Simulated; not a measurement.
Molecule: SiF₂, net charge 0, triplet state. 
Coordinates optimised at B3LYP-D3(BJ)/def2-TZVP:
SMILES: F[Si]F
```xyz
3

Si     0.0011    -0.0027     0.4926
F      1.1125    -0.7543    -0.3897
F     -1.1142     0.7585    -0.3765
```
Charge 0, spin multiplicity 3.

Quantity: vertical ionisation energy (to the doublet state of charge +1; each state is the SCF solution reached for its spin), in eV. Cores are frozen in MP2, double hybrids, RPA and coupled cluster. Open shells: UHF or UKS. Spin-orbit coupling is left out. Non-relativistic. CBS marks a two-point X^-3 extrapolation of the correlation energy; Hartree-Fock from the larger set. The bracket is a focal-point correction in the basis named.

```json
[
 {"level": "HF/aug-cc-pV(D+d)Z", "program": "unnamed code", "vertical ionisation energy (eV)": "7.80"},
 {"level": "HF/aug-cc-pV(T+d)Z", "program": "unnamed code", "vertical ionisation energy (eV)": "7.77"},
 {"level": "HF/aug-cc-pV(Q+d)Z", "program": "unnamed code", "vertical ionisation energy (eV)": "7.77"},
 {"level": "SVWN5/def2-TZVPD", "program": "unnamed code", "vertical ionisation energy (eV)": "7.69"},
 {"level": "PBE/def2-TZVPD", "program": "unnamed code", "vertical ionisation energy (eV)": "(withheld)"},
 {"level": "r2SCAN/def2-TZVPD", "program": "unnamed code", "vertical ionisation energy (eV)": "(withheld)"},
 {"level": "PBE0/def2-TZVPD", "program": "unnamed code", "vertical ionisation energy (eV)": "(withheld)"},
 {"level": "BHLYP/def2-TZVPD", "program": "unnamed code", "vertical ionisation energy (eV)": "7.81"},
 {"level": "CAM-B3LYP/def2-TZVPD", "program": "unnamed code", "vertical ionisation energy (eV)": "7.82"},
 {"level": "B2PLYP/def2-TZVPD", "program": "unnamed code", "vertical ionisation energy (eV)": "7.65"},
 {"level": "MP2/aug-cc-pV(D+d)Z", "program": "unnamed code", "vertical ionisation energy (eV)": "7.65"},
 {"level": "MP2/aug-cc-pV(T+d)Z", "program": "unnamed code", "vertical ionisation energy (eV)": "7.69"},
 {"level": "RI-MP2/aug-cc-pV(T+d)Z", "program": "unnamed code", "vertical ionisation energy (eV)": "7.69"},
 {"level": "RI-MP2/aug-cc-pV(Q+d)Z", "program": "unnamed code", "vertical ionisation energy (eV)": "7.71"},
 {"level": "RI-MP2/CBS(aug-cc-pV(T+d)Z,aug-cc-pV(Q+d)Z)", "program": "unnamed code", "vertical ionisation energy (eV)": "7.73"},
 {"level": "SCS-MP2/aug-cc-pV(D+d)Z", "program": "unnamed code", "vertical ionisation energy (eV)": "7.61"},
 {"level": "SCS-MP2/aug-cc-pV(T+d)Z", "program": "unnamed code", "vertical ionisation energy (eV)": "(withheld)"},
 {"level": "CCSD/aug-cc-pV(D+d)Z", "program": "unnamed code", "vertical ionisation energy (eV)": "(withheld)"},
 {"level": "CCSD/aug-cc-pV(T+d)Z", "program": "unnamed code", "vertical ionisation energy (eV)": "7.80"},
 {"level": "RI-MP2/CBS(aug-cc-pV(T+d)Z,aug-cc-pV(Q+d)Z)+[CCSD(T)-MP2]/aug-cc-pV(D+d)Z", "program": "unnamed code", "vertical ionisation energy (eV)": "7.77"},
 {"level": "RI-MP2/CBS(aug-cc-pV(T+d)Z,aug-cc-pV(Q+d)Z)+[CCSD(T)-MP2]/aug-cc-pV(T+d)Z", "program": "unnamed code", "vertical ionisation energy (eV)": "7.79"}
]
```

What belongs in the gaps?


- PBE/def2-TZVPD, vertical ionisation energy (eV): 7.67
- r2SCAN/def2-TZVPD, vertical ionisation energy (eV): 7.87
- PBE0/def2-TZVPD, vertical ionisation energy (eV): 7.86
- SCS-MP2/aug-cc-pV(T+d)Z, vertical ionisation energy (eV): 7.63
- CCSD/aug-cc-pV(D+d)Z, vertical ionisation energy (eV): 7.74
